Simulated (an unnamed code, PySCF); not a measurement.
Species: LiCl (charge 0, singlet). 
Geometry from a B3LYP-D3(BJ)/def2-TZVP (unnamed code) optimisation:
SMILES: [Cl-].[Li+]
```xyz
2

Li     0.0000     0.0000    -1.7144
Cl     0.0000     0.0000     0.3025
```
Charge 0, spin multiplicity 1.

Total electronic energies in hartree. Correlated levels leave the core frozen unless marked. Spin-orbit coupling is left out. Non-relativistic. CBS(X,Y): correlation extrapolated as X^-3; Hartree-Fock from the larger set. [CCSD(T)-MP2]/basis is that difference in the basis named.

```json
[
 {"level": "HF/def2-TZVPPD", "program": "unnamed code", "energy (Eh)": "-467.04222"},
 {"level": "PBE/def2-TZVPD", "program": "unnamed code", "energy (Eh)": "-467.59539"},
 {"level": "BLYP-D3(BJ)/def2-TZVPD", "program": "unnamed code + dftd3", "energy (Eh)": "-467.80764"},
 {"level": "BP86/def2-TZVPD", "program": "PySCF", "energy (Eh)": "-467.84792"},
 {"level": "TPSS-D3(BJ)/def2-TZVPD", "program": "PySCF + dftd3", "energy (Eh)": "-467.83395"},
 {"level": "PBE0/6-31G*", "program": "unnamed code", "energy (Eh)": "-467.60118"},
 {"level": "PBE0/def2-TZVP", "program": "unnamed code", "energy (Eh)": "-467.63543"},
 {"level": "CAM-B3LYP-D4/def2-TZVPD", "program": "unnamed code + dftd4", "energy (Eh)": "-467.81380"},
 {"level": "wB97X/def2-TZVPD", "program": "unnamed code", "energy (Eh)": "-467.80675"},
 {"level": "MP2/CBS(def2-TZVPPD,def2-QZVPPD)", "program": "unnamed code", "energy (Eh)": "-467.2946"},
 {"level": "RI-MP2/def2-QZVPPD", "program": "unnamed code", "energy (Eh)": "-467.27921"},
 {"level": "CCSD/def2-SVP", "program": "unnamed code", "energy (Eh)": "-467.02558"},
 {"level": "CCSD/def2-TZVPPD", "program": "unnamed code", "energy (Eh)": "-467.26147"},
 {"level": "RI-MP2/CBS(def2-TZVPPD,def2-QZVPPD)+[CCSD(T)-MP2]/def2-QZVPPD", "program": "unnamed code", "energy (Eh)": "-467.3205"},
 {"level": "CCSD(T)/CBS(def2-TZVPPD,def2-QZVPPD)", "program": "unnamed code", "energy (Eh)": "-467.3213"}
]
```

Totals of different functionals don't rank their quality; only differences between species are comparable.
